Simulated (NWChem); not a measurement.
|  | SMILES | formula | geometry optimised at |
|---|---|---|---|
| A | [F][GeH2][OH] | GeH3OF | PBE-D3(BJ)/def2-SVP |
| B | [GeH][Cl] | GeHCl, singlet | PBE0-D3(BJ)/def2-TZVP |
| C | [F][SnH2][Br] | SnH2BrF | PBE0/def2-SVP |
| D | [CH3][Be][Cl] | CH3BeCl | B3LYP/6-31G* (spherical d) |

**Question.** Rank by dipole moment, lowest first, as NWChem gives it at TPSS/def2-TZVP; def2 core potentials past Kr. Flexible species stand in one conformer each, which need not be the lowest.

**Answer.** D (1.05 D), B (1.63 D), A (1.90 D), C (2.71 D)
